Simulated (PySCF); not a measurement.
PySCF job for MgF, SMILES [F][Mg+], charge +1, CAM-B3LYP/def2-TZVPD. The structure is a stationary point at r2SCAN-D4/def2-TZVPD. The spin state was assumed, not searched.

```python
import numpy as np
from pyscf import gto, scf, dft, lo
from pyscf.data import radii
from pyscf.prop.polarizability import rks as pol

mol = gto.M(
    atom='''
    Mg    0.00000000    0.00000000   -0.73024835
    F     0.00000000    0.00000000    0.97366447
    ''',
    basis='def2-TZVPD',
    charge=1,
    spin=0,
    symmetry=True,
    symmetry_subgroup='C2v',
    max_memory=1600,
    verbose=4,
)
mf = dft.RKS(mol, xc='cam-b3lyp').density_fit(auxbasis='def2-universal-jkfit')
mf.grids.level = 3
mf.conv_tol = 1e-10
mf.max_cycle = 100
mf.kernel()
mf.analyze()

# [left out here: the lines that compute and print the populations, bond orders and multipoles]
```

It prints:

```
PySCF version 2.14.0

[INPUT] verbose = 4
[INPUT] num. atoms = 2
[INPUT] num. electrons = 20
[INPUT] charge = 1
[INPUT] spin (= nelec alpha-beta = 2S) = 0
[INPUT] symmetry True subgroup C2v
[INPUT] Mole.unit = angstrom
[INPUT] Symbol           X                Y                Z      unit          X                Y                Z       unit  Magmom
[INPUT]  1 Mg     0.000000000000   0.000000000000  -0.730248350000 AA    0.000000000000   0.000000000000  -1.379969384416 Bohr   0.0
[INPUT]  2 F      0.000000000000   0.000000000000   0.973664470000 AA    0.000000000000   0.000000000000   1.839959185520 Bohr   0.0

nuclear repulsion = 33.5411167217816
point group symmetry = Coov, use subgroup C2v
symmetry origin: [0.00000000e+00 0.00000000e+00 2.69960883e-09]
symmetry axis x: [1. 0. 0.]
symmetry axis y: [0. 1. 0.]
symmetry axis z: [0. 0. 1.]
num. orbitals of irrep A1 = 34
num. orbitals of irrep A2 = 7
num. orbitals of irrep B1 = 17
num. orbitals of irrep B2 = 17
number of shells = 27
number of NR pGTOs = 111
number of NR cGTOs = 75
basis = def2-TZVPD
ecp = {}


[settings echo left out]
init E= -299.911786199349
HOMO (B2) = -0.578885687094172  LUMO (A1) = -0.192439284802006  gap/eV = 10.51574
cycle= 1 E= -299.590263349314  delta_E= 0.322  |g|= 0.736  |ddm|=  1.5
HOMO (B1) = -0.439131302140256  LUMO (A1) = -0.344382078547348  gap/eV = 2.57826
cycle= 2 E= -299.304914563216  delta_E= 0.285  |g|= 1.54  |ddm|=  1.3
HOMO (B1) = -0.650051097925814  LUMO (A1) = -0.348686837181774  gap/eV = 8.20054
cycle= 3 E= -299.686127768517  delta_E= -0.381  |g|= 0.051  |ddm|= 0.88
HOMO (B2) = -0.634645418429993  LUMO (A1) = -0.342386931947232  gap/eV = 7.95276
cycle= 4 E= -299.686600330697  delta_E= -0.000473  |g|= 0.0178  |ddm|= 0.0433
HOMO (B1) = -0.636158967542879  LUMO (A1) = -0.342282814869421  gap/eV = 7.99678
cycle= 5 E= -299.686642991418  delta_E= -4.27e-05  |g|= 0.00328  |ddm|= 0.00933
HOMO (B2) = -0.636799844389811  LUMO (A1) = -0.342078691597109  gap/eV = 8.01977
cycle= 6 E= -299.686647241029  delta_E= -4.25e-06  |g|= 0.000684  |ddm|= 0.0048
HOMO (B1) = -0.636636253971577  LUMO (A1) = -0.342081747280581  gap/eV = 8.01524
cycle= 7 E= -299.686647571539  delta_E= -3.31e-07  |g|= 0.000258  |ddm|= 0.00131
HOMO (B1) = -0.636543379659691  LUMO (A1) = -0.342107975410919  gap/eV = 8.01200
cycle= 8 E= -299.68664761775  delta_E= -4.62e-08  |g|= 2.46e-05  |ddm|= 0.000588
HOMO (B2) = -0.636539553949206  LUMO (A1) = -0.342113160735224  gap/eV = 8.01175
cycle= 9 E= -299.686647618257  delta_E= -5.07e-10  |g|= 3.57e-06  |ddm|= 6.91e-05
HOMO (B1) = -0.636540398112903  LUMO (A1) = -0.342113405032329  gap/eV = 8.01177
cycle= 10 E= -299.686647618264  delta_E= -7.16e-12  |g|= 5.77e-07  |ddm|= 7e-06
HOMO (B2) = -0.636540559598593  LUMO (A1) = -0.342113395141254  gap/eV = 8.01177
Extra cycle  E= -299.686647618264  delta_E= 3.98e-13  |g|= 5.17e-07  |ddm|= 8.97e-07
converged SCF energy = -299.686647618264
**** SCF Summaries ****
Total Energy =                        -299.686647618263805
Nuclear Repulsion Energy =              33.541116721781577
One-electron Energy =                 -480.814450950520779
Two-electron Energy =                  147.586686610475368
Two-electron Coulomb Energy =          174.369517159876978
DFT Exchange-Correlation Energy =      -26.782830549401602
HOMO-LUMO gap [eV] =                     8.011771226822665
Wave-function symmetry = A1
occupancy for each irrep:     A1   A2   B1   B2
                               6    0    2    2
**** MO energy ****
MO #1 (A1 #1), energy= -47.2623756210789 occ= 2
MO #2 (A1 #2), energy= -24.8823200808305 occ= 2
MO #3 (A1 #3), energy= -3.54019654777811 occ= 2
MO #4 (B1 #1), energy= -2.28381189977527 occ= 2
MO #5 (B2 #1), energy= -2.28381189977527 occ= 2
MO #6 (A1 #4), energy= -2.28095781967742 occ= 2
MO #7 (A1 #5), energy= -1.37182078377492 occ= 2
MO #8 (A1 #6), energy= -0.664415581591243 occ= 2
MO #9 (B1 #2), energy= -0.636540559598595 occ= 2
MO #10 (B2 #2), energy= -0.636540559598593 occ= 2
MO #11 (A1 #7), energy= -0.342113395141254 occ= 0
MO #12 (B1 #3), energy= -0.197071337233972 occ= 0
MO #13 (B2 #3), energy= -0.197071337233971 occ= 0
MO #14 (A1 #8), energy= -0.144328484185031 occ= 0
MO #15 (A1 #9), energy= -0.0903052541331519 occ= 0
MO #16 (B1 #4), energy= -0.0598063291141711 occ= 0
MO #17 (B2 #4), energy= -0.0598063291141728 occ= 0
MO #18 (A1 #10), energy= -0.047140543937723 occ= 0
MO #19 (A2 #1), energy= -0.0471354767818208 occ= 0
MO #20 (A1 #11), energy= -0.0347946123306149 occ= 0
MO #21 (B1 #5), energy= -0.0090086260474207 occ= 0
MO #22 (B2 #5), energy= -0.00900862604742114 occ= 0
MO #23 (A1 #12), energy= 0.0171052468593231 occ= 0
MO #24 (B1 #6), energy= 0.0687563552513022 occ= 0
MO #25 (B2 #6), energy= 0.0687563552513097 occ= 0
MO #26 (A1 #13), energy= 0.0792436023157208 occ= 0
MO #27 (A1 #14), energy= 0.151387886960315 occ= 0
MO #28 (B1 #7), energy= 0.160063832435509 occ= 0
MO #29 (B2 #7), energy= 0.160063832435512 occ= 0
MO #30 (A1 #15), energy= 0.260056700044998 occ= 0
MO #31 (A1 #16), energy= 0.349890290981712 occ= 0
MO #32 (A2 #2), energy= 0.349893014273533 occ= 0
MO #33 (B1 #8), energy= 0.388714073553617 occ= 0
MO #34 (B2 #8), energy= 0.388714073553619 occ= 0
MO #35 (A1 #17), energy= 0.425816376343754 occ= 0
MO #36 (A2 #3), energy= 0.425816476708114 occ= 0
MO #37 (A1 #18), energy= 0.488428741959403 occ= 0
MO #38 (B1 #9), energy= 0.59237139947522 occ= 0
MO #39 (B2 #9), energy= 0.59237139947522 occ= 0
MO #40 (A1 #19), energy= 0.650010623331212 occ= 0
MO #41 (B1 #10), energy= 0.747564276911154 occ= 0
MO #42 (B2 #10), energy= 0.747564276911154 occ= 0
MO #43 (A1 #20), energy= 0.939688815728871 occ= 0
MO #44 (A1 #21), energy= 0.991155703121585 occ= 0
MO #45 (A1 #22), energy= 1.5486132276426 occ= 0
MO #46 (B1 #11), energy= 1.59634031795373 occ= 0
MO #47 (B2 #11), energy= 1.59634031795374 occ= 0
MO #48 (A2 #4), energy= 2.16274902941827 occ= 0
MO #49 (A1 #23), energy= 2.1627510242953 occ= 0
MO #50 (B1 #12), energy= 2.19695556686403 occ= 0
MO #51 (B2 #12), energy= 2.19695556686403 occ= 0
MO #52 (A1 #24), energy= 2.40628074094215 occ= 0
MO #53 (B1 #13), energy= 3.22447839362945 occ= 0
MO #54 (B2 #13), energy= 3.22447839362945 occ= 0
MO #55 (A1 #25), energy= 3.44773157241667 occ= 0
MO #56 (A1 #26), energy= 3.92010253268022 occ= 0
MO #57 (A1 #27), energy= 4.56932782038259 occ= 0
MO #58 (A1 #28), energy= 6.16337826652033 occ= 0
MO #59 (A2 #5), energy= 6.16337867996527 occ= 0
MO #60 (B1 #14), energy= 6.19654408504176 occ= 0
MO #61 (B2 #14), energy= 6.19654408504177 occ= 0
MO #62 (A1 #29), energy= 6.25223132841522 occ= 0
MO #63 (A1 #30), energy= 6.79249164546275 occ= 0
MO #64 (A2 #6), energy= 6.79250591063573 occ= 0
MO #65 (B1 #15), energy= 6.80620748838141 occ= 0
MO #66 (B2 #15), energy= 6.8062074883814 occ= 0
MO #67 (B1 #16), energy= 6.8254825380381 occ= 0
MO #68 (B2 #16), energy= 6.8254825380381 occ= 0
MO #69 (A1 #31), energy= 6.86135379968274 occ= 0
MO #70 (A2 #7), energy= 8.37185046417058 occ= 0
MO #71 (A1 #32), energy= 8.37197416354242 occ= 0
MO #72 (B1 #17), energy= 8.40099764458768 occ= 0
MO #73 (B2 #17), energy= 8.40099764458768 occ= 0
MO #74 (A1 #33), energy= 8.52940199275132 occ= 0
MO #75 (A1 #34), energy= 56.7628783529486 occ= 0
 ** Mulliken pop on meta-lowdin orthogonal AOs  **
 ** Mulliken pop  **
pop of  0 Mg 1s           1.99999
pop of  0 Mg 2s           1.99968
pop of  0 Mg 3s           0.15950
pop of  0 Mg 4s           0.00588
pop of  0 Mg 5s           0.00014
pop of  0 Mg 2px          1.99983
pop of  0 Mg 2py          1.99983
pop of  0 Mg 2pz          1.99968
pop of  0 Mg 3px          0.00884
pop of  0 Mg 3py          0.00884
pop of  0 Mg 3pz          0.00281
pop of  0 Mg 4px          0.00140
pop of  0 Mg 4py          0.00140
pop of  0 Mg 4pz          0.00202
pop of  0 Mg 5px          0.00212
pop of  0 Mg 5py          0.00212
pop of  0 Mg 5pz          0.00009
pop of  0 Mg 6px          0.00017
pop of  0 Mg 6py          0.00017
pop of  0 Mg 6pz          0.00043
pop of  0 Mg 3dxy         0.00000
pop of  0 Mg 3dyz         0.00086
pop of  0 Mg 3dz^2        0.00057
pop of  0 Mg 3dxz         0.00086
pop of  0 Mg 3dx2-y2      0.00000
pop of  0 Mg 4dxy         0.00000
pop of  0 Mg 4dyz         0.00293
pop of  0 Mg 4dz^2        0.00052
pop of  0 Mg 4dxz         0.00293
pop of  0 Mg 4dx2-y2      0.00000
pop of  0 Mg 5dxy         0.00000
pop of  0 Mg 5dyz         0.00114
pop of  0 Mg 5dz^2        0.00034
pop of  0 Mg 5dxz         0.00114
pop of  0 Mg 5dx2-y2      0.00000
pop of  1 F 1s            1.99996
pop of  1 F 2s            1.95185
pop of  1 F 3s            0.00149
pop of  1 F 4s            0.00004
pop of  1 F 5s            0.00032
pop of  1 F 6s            0.00029
pop of  1 F 2px           1.96668
pop of  1 F 2py           1.96668
pop of  1 F 2pz           1.86218
pop of  1 F 3px           0.00781
pop of  1 F 3py           0.00781
pop of  1 F 3pz           0.00259
pop of  1 F 4px           0.00001
pop of  1 F 4py           0.00001
pop of  1 F 4pz           0.00155
pop of  1 F 5px           0.00062
pop of  1 F 5py           0.00062
pop of  1 F 5pz           0.00178
pop of  1 F 3dxy          0.00000
pop of  1 F 3dyz          0.00306
pop of  1 F 3dz^2         0.00388
pop of  1 F 3dxz          0.00306
pop of  1 F 3dx2-y2       0.00000
pop of  1 F 4dxy          0.00000
pop of  1 F 4dyz          0.00262
pop of  1 F 4dz^2         0.00191
pop of  1 F 4dxz          0.00262
pop of  1 F 4dx2-y2       0.00000
pop of  1 F 5dxy          0.00000
pop of  1 F 5dyz          0.00188
pop of  1 F 5dz^2         0.00049
pop of  1 F 5dxz          0.00188
pop of  1 F 5dx2-y2       0.00000
pop of  1 F 4f-3          0.00000
pop of  1 F 4f-2          0.00000
pop of  1 F 4f-1          0.00003
pop of  1 F 4f+0          0.00003
pop of  1 F 4f+1          0.00003
pop of  1 F 4f+2          0.00000
pop of  1 F 4f+3          0.00000
 [note: PySCF takes these on meta-Lowdin orbitals]
 ** Mulliken atomic charges  **
charge of    0Mg =      1.79377
charge of    1F =     -0.79377

WARN: System has nonzero charge 1; the dipole moment is origin-dependent.
Location of origin: [0. 0. 0.]

Dipole moment(X, Y, Z, Debye):  0.00000,  0.00000, -9.09123
Mulliken charges [ 1.6334 -0.6334] spin [0. 0.]
lowdin charges [ 1.4996 -0.4996] spin [0. 0.]
meta_lowdin charges [ 1.7938 -0.7938] spin [0. 0.]
IAO charges [ 1.8326 -0.8326] spin [0. 0.]
bond order Mg1-F2: Mayer 0.700, Wiberg (Lowdin) 1.285
dipole / D [ 0.      0.     -9.0912] traceless quadrupole (Buckingham) / D A [[-1.9957  0.      0.    ]
 [ 0.     -1.9957  0.    ]
 [ 0.      0.      3.9915]]
ESP charges [ 1.6692 -0.6692]
Isotropic polarizability 10.8718919896
Polarizability anisotropy 4.58242111463
```

The run converged.
